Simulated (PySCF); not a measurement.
**How the electrostatic solvation energy scales with the dielectric constant**

System: C2H6NO (SMILES CC(N)=[OH+]), charge +1, singlet, geometry from GFN2-xTB. Level: PySCF with M062X/6-31G*. Sums are taken with unrounded values, so a last digit can differ.

IEF-PCM at a fixed geometry gives E(solvent) - E(gas) = -67.57 kcal/mol in dimethylsulfoxide (ε = 46.826). Other solvents: chloroform (ε = 4.7113), n-hexane (ε = 1.8819).

Task: Estimate the other solvents by scaling with f(ε) = 1 - 1/ε (Born, for a charge).

Result: f = 0.9786 for dimethylsulfoxide; each estimate is -67.57 × f(ε)/0.9786.
| solvent | f(ε) | estimate (kcal/mol) | IEF-PCM run (kcal/mol) |
|---|---|---|---|
| chloroform | 0.7877 | -54.39 | -53.73 |
| n-hexane | 0.4686 | -32.36 | -31.47 |
A sphere with this energy has the Born radius q²f/(2|ΔE|) = 2.40 Å. Cavity and dispersion terms are in neither column.
